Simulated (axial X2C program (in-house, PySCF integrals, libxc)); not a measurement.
# Levels of McF⁻ by electron attachment to McF (EOM-EA-CCSD)

Calculated with an axial X2C code built on PySCF integrals: two-component X2C with atomic mean-field Coulomb and Gaunt terms, Gaussian nuclei, basis Mc dyall-acv3z, F dyall-av3z with contracted cores.

R = 2.411 Å (1.045 times 2.307 Å, the PBE0 minimum at charge 0 for the lowest determinant).

Levels of McF⁻ obtained by attaching an electron to McF:

| Ω | binding energy (eV) | above lowest (cm⁻¹) | attached spinor | one-particle weight |
| --- | --- | --- | --- | --- |
| 3/2 | 0.269 | 0 | 91% Mc pπ | 0.98 |
| 1/2 | 0.104 | 1335 | 51% Mc pσ, 35% Mc sσ, 9% Mc pπ | 0.99 |
| 1/2 | -0.539 | 6519 | 79% Mc pπ, 8% Mc sσ, 6% Mc pσ | 1.00 |
| 1/2 | -1.009 | 10312 | 45% Mc sσ, 29% Mc pσ, 22% Mc dσ | 0.99 |
| 3/2 | -1.058 | 10703 | 98% Mc pπ | 0.99 |
| 1/2 | -1.333 | 12928 | 66% Mc pσ, 24% Mc pπ | 0.99 |
| 3/2 | -1.938 | 17803 | 99% Mc dδ | 0.99 |
| 5/2 | -2.008 | 18370 | 100% Mc dδ | 1.00 |
| 1/2 | -2.046 | 18676 | 88% Mc dπ, 6% Mc pπ | 1.00 |
| 3/2 | -2.098 | 19095 | 92% Mc dπ | 1.00 |

Negative binding energies belong to unbound states, resonances or levels that the basis set holds; within some tenths of an eV of zero the sign is not settled.

This point took 22 s on 1 thread of Arm Neoverse N1, with other jobs on the host.

Reference electrons by ω block (each with its −ω partner): 1/2: 34, 3/2: 18, 5/2: 8, 7/2: 2. 12 electrons of McF correlated (inner shells frozen), 92 natural virtual spinors (a truncated set); levels can be off by some tenths of an eV. Roots sought by Ω: (1/2: 5, 3/2: 4, 5/2: 2, 7/2: 1); rows need 60 % one-particle weight and stop where some Ω has no more roots. Missing are any skipped roots, higher Ω and states of a further excitation; these come out far too high here and may in truth be low or lowest. T1 of the reference 0.022 (Lee–Taylor). Number of frozen shells: Mc 6 s, 5 p, 4 d, 2 f; F 1 s.
